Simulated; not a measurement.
Relative stability

Two relaxed structures of C₂H₂BO, doublet (PBE0-D4/def2-TZVP; forces vanish, vibrations not checked).

A:

| atom | x (Å) | y (Å) | z (Å) |
| --- | --- | --- | --- |
| C1 | 0.4607 | 0.8042 | -0.0440 |
| C2 | -0.1756 | -0.2178 | -0.0266 |
| B3 | -0.9529 | -1.5191 | 0.0325 |
| O4 | -1.9089 | -1.8692 | -0.7844 |
| H5 | 1.0215 | 1.7105 | -0.0635 |
| H6 | -0.7388 | -2.3678 | 0.8752 |

B:

```
atom    x (Å)    y (Å)    z (Å)
  C1   0.5519   0.6858   0.1351
  C2  -0.1437  -0.4229   0.1272
  B3  -0.8771  -1.7111   0.1981
  O4  -1.2323  -0.8471  -0.7562
  H5   0.3733   1.4781  -0.5825
  H6   1.3278   0.8173   0.8783
```

Computed with an electronic-structure code (basis: def2-TZVPP); correlated methods freeze the cores; orbitals are unrestricted. B3LYP uses VWN-RPA correlation.

(1) Which structure is lower at CCSD(T), and by how much? (To be estimated.)

The T1 diagnostic stays at or below 0.029. ⟨S²⟩ of the unrestricted Hartree–Fock references: 0.78 (a pure state has 0.75).

Answers

(1) The calculation gives: A, by 97.6 kJ/mol (electronic energy, against the other). By their contacts, A is C₂H₂BO ([CH][C][BH][O]) and B is C₂H₂BO ([CH2][C]1[B][O]1).

All methods give the same order:

```
   method  E(B) − E(A) (kJ/mol)
   PBE-D4                  74.1
r2SCAN-D4                  80.7
  PBE0-D4                  76.5
 B3LYP-D4                 103.9
  wB97M-V                  95.0
       HF                 160.8
      MP2                  66.8
     CCSD                 105.6
  CCSD(T)                  97.6
```

Labels in which every atom is bracketed show which atoms are joined, not bond orders.

For scale, one of the runs: CCSD(T)/def2-TZVPP, 152 basis functions, launched by `dft run in.yaml --threads 2 --pin off --events-out ev --progress --plain --max-ram 4352MiB`. Time: 92 s of wall clock on 2 CPU threads of an Arm Neoverse V1; the host was shared. Peak host memory: 2.5 GiB.
